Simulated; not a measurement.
Consider the redistribution: `B[SiH2]CS` + `B[O][GeH2][CH3]` → `BO[SiH2]B` + `[CH3][GeH2][CH2]S`.

Calculated with an electronic-structure code (gas phase, PBE0-D4/def2-TZVP geometries, no zero-point term in ΔE). CCSD(T)/CBS is the MP2 limit (def2-TZVPP, def2-QZVPP) plus CCSD(T) − MP2 in def2-TZVPP, frozen cores. Functionals use def2-TZVPP. B3LYP here is the variant with VWN-RPA as its local correlation; programs differ in this. For Ge outer-core shells are correlated without core-valence functions, which leaves a few kJ/mol of doubt a bond. Scalar relativity is left out up to krypton. One conformer a species, not always the lowest.

| level | ΔE (kJ/mol) | difference from CCSD(T)/CBS |
| --- | --- | --- |
| PBE-D4 | -37.0 | 8.6 |
| r2SCAN-D4 | -40.6 | 5.0 |
| PBE0-D4 | -40.4 | 5.2 |
| B3LYP-D4 | -43.4 | 2.2 |
| ωB97X-V | -40.7 | 4.9 |
| ωB97M-V | -42.1 | 3.5 |
| r2SCAN | -40.5 | 5.1 |
| PBE0 | -40.0 | 5.6 |
| B3LYP | -42.8 | 2.8 |
| HF/def2-TZVPP | -46.4 | -0.8 |
| MP2/def2-TZVPP | -45.3 | 0.3 |
| SCS-MP2/def2-TZVPP | -44.1 | 1.5 |
| SCS-MP2/def2-QZVPP | -45.4 | 0.2 |
| HF/CBS(def2) | -46.1 | -0.5 |
| MP2/CBS(def2) | -48.1 | -2.5 |
| CCSD/CBS(def2) | -47.1 | -1.5 |
| CCSD(T)/CBS | -45.6 | 0 |

Largest T1 diagnostic among the species: 0.013.

From PBE to PBE0 (25 % exact exchange), in def2-TZVPP and without D4, ΔE moves by −3.4 kJ/mol.

CCSD(T)/CBS has its own doubt, a few kJ/mol and more with outer-core shells, so smaller differences from it don't rank the levels.

Wall-clock times of runs on species here (10 to 12 atoms): PBE-D4/def2-TZVPP single point (4 runs), 2.5 to 5 s each; r2SCAN-D4/def2-TZVPP single point (4 runs), 4.9 to 9.5 s each; MP2/def2-QZVPP single point (4 runs), 24 to 37 s each; CCSD(T)/def2-TZVPP single point (4 runs), 84 s to 10 min each. They ran on 2 to 4 threads of Arm Neoverse V1 or Arm Neoverse V2. The hosts were shared with other jobs. The program was a development build.
